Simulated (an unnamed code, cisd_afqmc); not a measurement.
System: GaOH3, charge 0, singlet. GaOH3 (SMILES [OH][GaH2]).
B3LYP-D3(BJ)/def2-TZVP minimum from the unnamed code:
```
Ga
O 1 1.7992
H 2 0.9620 1 114.49
H 1 1.5562 2 113.41 3 -180.00
H 1 1.5656 4 129.14 2 -180.00
```

Total energies in cc-pVDZ, 12 correlated electrons, 15 frozen orbitals. UHF or UKS for unpaired electrons; spin-orbit terms are left out. Correlated methods leave the cores frozen (noble-gas shells, and filled d and f shells in the p block). No relativity. The Monte Carlo rows (phaseless AFQMC, CISD trial, step 0.005/hartree) carry one-sigma bars that omit the constraint's bias. Outlying blocks are dropped, and bars are widened where a walk drifts. Over all cases where full CI ran beside it in this data, AFQMC minus full CI had a median of +0.1 mEh and passed +0.4 mEh in a tenth of the cases.

The bar of a AFQMC/CISD walk is widened from 0.39 mEh to the rough value in the table, since its error had not levelled off in the blocking analysis, or few joins of blocks were possible.

| method | program | energy (Eh) | minus CCSDTQ (mEh) |
|---|---|---|---|
| HF | unnamed code | -1999.83721 | 291.05 |
| MP2 | unnamed code | -2000.10159 | 26.66 |
| CCSD | unnamed code | -2000.12124 | 7.02 |
| CCSD(T) | unnamed code | -2000.12703 | 1.22 |
| CCSDT(Q) | unnamed code | -2000.12835 | -0.10 |
| CCSDTQ | unnamed code | -2000.12826 | 0.00 |
| AFQMC/CISD | cisd_afqmc | -2000.1282 ± 0.0006 | 0.1 ± 0.6 |

Rough core times of the unnamed code's runs on a shared machine: CCSD(T) under 20 s, CCSDT(Q) under 20 s, CCSDTQ 10 min.
